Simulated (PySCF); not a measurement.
A survey of ¹⁹F NMR shifts

Relativity neglected, isolated molecule, one averaged value for each set of equivalent atoms, single conformer. Geometry: GFN2-xTB; shieldings: GIAO PBE0/pcSseg-1; PySCF 2.14.

Shieldings were converted by a linear fit to measured shifts: ¹⁹F (scatter 6.0 ppm rms, 7.0 ppm with the 5 outliers that the fit left out vs CFCl3, solution or neat liquid, with a term for F on sp3 carbon). Occasional misses reach two or three times the rms, and more in compound classes unlike the fitted ones.

Problem. Give the ¹⁹F shifts of `FC(F)[C@@H]1CCC[C@H]1C(F)(F)F`, `CO[C@]1(F)COc2ccccc21`, `Fc1pcsc1C(F)(F)F`.

Solution. 
```json
{"compound": "[F:1][CH:2]([F:3])[C@@H:4]1[CH2:5][CH2:6][CH2:7][C@H:8]1[C:9]([F:10])([F:11])[F:12]", "environment": "F10/11/12: fluorine of a CF3 group (×3)", "δ (ppm)": "-73.4"}
{"compound": "[F:1][CH:2]([F:3])[C@@H:4]1[CH2:5][CH2:6][CH2:7][C@H:8]1[C:9]([F:10])([F:11])[F:12]", "environment": "F3: fluorine of a CF2 group", "δ (ppm)": "-114.0"}
{"compound": "[F:1][CH:2]([F:3])[C@@H:4]1[CH2:5][CH2:6][CH2:7][C@H:8]1[C:9]([F:10])([F:11])[F:12]", "environment": "F1: fluorine of a CF2 group", "δ (ppm)": "-134.3"}
{"compound": "CO[C@]1(F)COc2ccccc21", "environment": "fluorine on an sp3 carbon", "δ (ppm)": "-104.3"}
{"compound": "[F:1][c:2]1[p:3][cH:4][s:5][c:6]1[C:7]([F:8])([F:9])[F:10]", "environment": "F8/9/10: fluorine of a CF3 group (×3)", "δ (ppm)": "-54.9"}
{"compound": "[F:1][c:2]1[p:3][cH:4][s:5][c:6]1[C:7]([F:8])([F:9])[F:10]", "environment": "F1: aryl fluorine", "δ (ppm)": "-103.7"}
```

Problem. Match the shifts -104.3, -117.5, -203.5 ppm to `FC1=CC[C@H](C(Cl)(Cl)Cl)C1`, `CCOC(=O)c1ccccc1F`, `CC#CC[C@H](F)[SiH2]SCC`.

Solution. -104.3: CCOC(=O)c1ccccc1F (aryl fluorine); -117.5: FC1=CC[C@H](C(Cl)(Cl)Cl)C1 (vinylic fluorine); -203.5: CC#CC[C@H](F)[SiH2]SCC (fluorine on an sp3 carbon).

Timing: 6 timed runs behind this (PBE0/pcSseg-1 NMR shielding; inputs of 11 to 23 atoms) needed 29 to 86 s of wall time each (median 66 s), on one thread of various Arm Neoverse and Intel Xeon processors (where recorded). Some hosts were shared with other jobs.
